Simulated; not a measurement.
Ra I, configuration [Rn] 7s2. Calculated with a radial shooting solver on a logarithmic mesh with Libxc functionals: Dirac Kohn-Sham, XLYP, spin-unpolarised, spherical densities, finite nucleus; Fermi nuclear charge, rms radius 5.7211 fm.

Spin-orbit splittings of the eigenvalues, e(l+1/2) - e(l-1/2), with zeta = 2 splitting/(2l+1) and mean radii in bohr:

shell  occ.  splitting (eV)  zeta (eV)  <r> j=l-1/2  <r> j=l+1/2
2p        6            3076       2051      0.04920      0.05889
3p        6           700.1      466.8       0.1480       0.1655
3d       10           145.2      58.09       0.1431       0.1484
4p        6           178.3      118.8       0.3429       0.3786
4d       10           33.11      13.24       0.3779       0.3889
4f       14           8.232      2.352       0.3851       0.3907
5p        6           39.14      26.09       0.7680       0.8495
5d       10           5.551      2.220       0.9795        1.011
6p        6           5.627      3.751        1.918        2.182

Cost: the calculation behind this needed 0.15 s on one thread (processor not recorded).
